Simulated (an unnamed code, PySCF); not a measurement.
The unnamed code was given this input:
Unnamed-code input:
```yaml
crystal:
  periodic: [false, false, false]
  atoms:
    - {symbol: Si, position_ang: [-1.82000623, 0.04632075, -0.02382735]}
    - {symbol: I, position_ang: [0.57599065, -0.01465946, 0.00754081]}
    - {symbol: H, position_ang: [-2.49146625, 1.33625566, -0.02296859]}
    - {symbol: H, position_ang: [-2.55595083, -1.20779449, -0.04311171]}
basis:
  gaussian:
    orbitals: def2-SVPD
hamiltonian:
  xc: {name: wB97X}
total_charge: 1
accuracy: high
```

### Question
Write the same job for PySCF.

### Answer
Several could match; the one computed here: 
```python
from pyscf import gto, scf, dft

mol = gto.Mole()
mol.atom = '''
    Si   -1.82000623    0.04632075   -0.02382735
    I     0.57599065   -0.01465946    0.00754081
    H    -2.49146625    1.33625566   -0.02296859
    H    -2.55595083   -1.20779449   -0.04311171
'''
mol.basis = 'def2-svpd'
mol.ecp = {'I': 'def2-svpd'}
mol.charge = 1
mol.verbose = 4
mol.build()

mf = dft.RKS(mol)
mf.xc = 'wb97x'
mf.grids.atom_grid = (99, 590)
mf.grids.prune = None
mf.kernel()
```

Both were run: the unnamed code gave -588.037467 Eh and PySCF -588.037563 Eh, 0.095 mEh apart.
